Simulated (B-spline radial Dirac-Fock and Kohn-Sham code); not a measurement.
Method: relaxed Dirac-Fock hole states (ΔSCF) with Breit and QED corrections and a finite nucleus. Computed with a B-spline atomic structure program. Free neutral atoms.

Problem. Order these X-ray lines by photon energy, lowest first.
A. Sm Kβ1
B. Tl Kβ2''
C. Ra Kα2
D. Sm Kβ2'
E. Gd Kβ3
F. Pb Kα2

Solution. A (45410.8 eV), D (46574.7 eV), E (48544.4 eV), F (72800.2 eV), B (84797.3 eV), C (85425.0 eV).
